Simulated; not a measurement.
Reactions of `BN([SiH3])[SiH2]F`.

Gas-phase electronic energies from the program, PBE0-D4/def2-TZVP geometries. CCSD(T)/CBS adds triple-zeta CCSD(T) − MP2 to the extrapolated MP2 energy (def2 sets, frozen cores). This one scheme is used for every species. DFT in def2-TZVPP. For Se outer-core shells are correlated without core-valence functions, which leaves a few kJ/mol of doubt a bond. Scalar relativity is left out up to krypton. One conformer a species, not always the lowest.

```csv
reaction,CCSD(T)/CBS(def2) (kJ/mol)
`BN([SiH3])[SiH2]F` + NH₃ → `BN` + `F[SiH2]N[SiH3]`,-24
`BN([SiH3])[SiH2]F` + `C[SiH]1[SiH2][Se]1` → `BN([SiH3])[SiH2]C` + `F[SiH]1[SiH2][Se]1`,24
`BN([SiH3])[SiH2]F` + H₂ → `BN([SiH3])[SiH3]` + H–F,128
`BN([SiH3])[SiH2]F` + `CC(N)=O` → `BNC(C)=O` + `F[SiH2]N[SiH3]`,1
`BN([SiH3])[SiH2]F` + `[SiH3]CS` → `F[SiH2]CS` + `BN([SiH3])[SiH3]`,13
`BN([SiH3])[SiH2]F` → `FBN([SiH3])[SiH3]`,?
`BN([SiH3])[SiH2]F` + `CCC(Cl)Cl` → `[SiH3]CC(Cl)Cl` + `BN(C)[SiH2]F`,86
`BN([SiH3])[SiH2]F` + `N=C=O` → `O=C=N[SiH2]F` + `BN[SiH3]`,?
`BN([SiH3])[SiH2]F` + PH₃ → `F[SiH2]P` + `BN[SiH3]`,?
`BN([SiH3])[SiH2]F` + `CO[SiH](O)F` → `CO[SiH](F)O[SiH3]` + `BN[SiH2]F`,-64
```

Fill in the missing values. (Best estimate.)

The calculation gave: `BN([SiH3])[SiH2]F` → `FBN([SiH3])[SiH3]`: +6.6 kJ/mol; `BN([SiH3])[SiH2]F` + `N=C=O` → `O=C=N[SiH2]F` + `BN[SiH3]`: -41.2 kJ/mol; `BN([SiH3])[SiH2]F` + PH₃ → `F[SiH2]P` + `BN[SiH3]`: +43.3 kJ/mol.

Largest T1 diagnostic: 0.018, for `N=C=O`.

Wall-clock times of runs on species here (2 to 15 atoms): PBE0-D4/def2-TZVPP single point (26 runs), 0.05 to 17 s each on 2 to 4 threads, plus one NVIDIA H100 GPU for 2 of the runs; PBE0-D4/def2-TZVP vibrational analysis (20 runs), 0.15 s to 6 min each on 2 to 4 threads, plus one NVIDIA H100 GPU for 2 of the runs. They ran on various AMD EPYC, Arm Neoverse and Intel Xeon processors (where recorded). Some hosts and some GPUs were shared with other jobs. The program was a development build.
